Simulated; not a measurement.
Reactions of CH₇BGeS (`CB[S][GeH3]`).

Isolated molecules relaxed with PBE0-D4/def2-TZVP; ΔE leaves out vibrations. CBS: MP2 limit from def2 TZ/QZ plus the TZ coupled-cluster correction, frozen cores. This one scheme is used for every species, atoms too. Functionals use def2-TZVPP. B3LYP here is the variant with VWN-RPA as its local correlation; programs differ in this. No spin–orbit coupling; open shells (•) take unrestricted orbitals. Spin–orbit coupling would lower the free atoms: a little for B, C, S; clearly for Ge. For Ge outer-core shells are correlated without core-valence functions, so the limit isn't a true one: a few kJ/mol of doubt a bond, and 10 to 20 or more in all where bonds break to atoms. Scalar relativity is left out up to krypton. Each species was taken in one conformer, which may not be the lowest.

```json
{"reaction": "`CB[S][GeH3]` + `N=CCN` → `C/N=C\\CN` + `B[S][GeH3]`", "CCSD(T)/CBS(def2) (kJ/mol)": "87"}
{"reaction": "`CB[S][GeH3]` + `NBN` → `CBNBN` + `[SH][GeH3]`", "CCSD(T)/CBS(def2) (kJ/mol)": "-30"}
{"reaction": "`CB[S][GeH3]` + `NB(N)O` → `COB(N)N` + `B[S][GeH3]`", "CCSD(T)/CBS(def2) (kJ/mol)": "?"}
{"reaction": "`CB[S][GeH3]` + `NB[SiH2][SiH3]` → `CBBN` + `[SiH3][SiH2][S][GeH3]`", "CCSD(T)/CBS(def2) (kJ/mol)": "49"}
{"reaction": "`CB[S][GeH3]` + `O=C(O)O` → `CBOC(=O)O` + `[SH][GeH3]`", "CCSD(T)/CBS(def2) (kJ/mol)": "-20"}
{"reaction": "`CB[S][GeH3]` + CH₃OH → `CBOC` + `[SH][GeH3]`", "CCSD(T)/CBS(def2) (kJ/mol)": "-55"}
{"reaction": "`CB[S][GeH3]` + `[SiH3][SiH2]S` → `[SiH3][SiH2][S][GeH3]` + `CBS`", "CCSD(T)/CBS(def2) (kJ/mol)": "-11"}
{"reaction": "`CB[S][GeH3]` → B• + C• + Ge• + 7 H• + S•", "CCSD(T)/CBS(def2) (kJ/mol)": "3662"}
{"reaction": "`CB[S][GeH3]` + `C=C(N)O` → `C=C(N)[O][GeH3]` + `CBS`", "CCSD(T)/CBS(def2) (kJ/mol)": "?"}
{"reaction": "`CB[S][GeH3]` + H₂ → `B[S][GeH3]` + CH₄", "CCSD(T)/CBS(def2) (kJ/mol)": "?"}
```

Fill in the missing values. (Best estimate.)

Computed: `CB[S][GeH3]` + `NB(N)O` → `COB(N)N` + `B[S][GeH3]`: +102.3 kJ/mol; `CB[S][GeH3]` + `C=C(N)O` → `C=C(N)[O][GeH3]` + `CBS`: +19.1 kJ/mol; `CB[S][GeH3]` + H₂ → `B[S][GeH3]` + CH₄: -18.6 kJ/mol.

Largest T1 diagnostic: 0.014, for `CBOC(=O)O`.

Wall-clock times of runs on species here (2 to 13 atoms): PBE0-D4/def2-TZVPP single point (22 runs), 0.05 to 5.5 s each; PBE0-D4/def2-TZVP relaxation (22 runs), 0.15 to 97 s each; CCSD(T)/def2-TZVPP single point (22 runs), 0.1 s to 7.1 min each; PBE0-D4/def2-TZVP vibrational analysis (16 runs), 0.15 s to 2.6 min each. They ran on 2 to 4 threads of various Arm Neoverse and Intel Xeon processors (where recorded). Some hosts were shared, so the times are rough. The program was a development build.
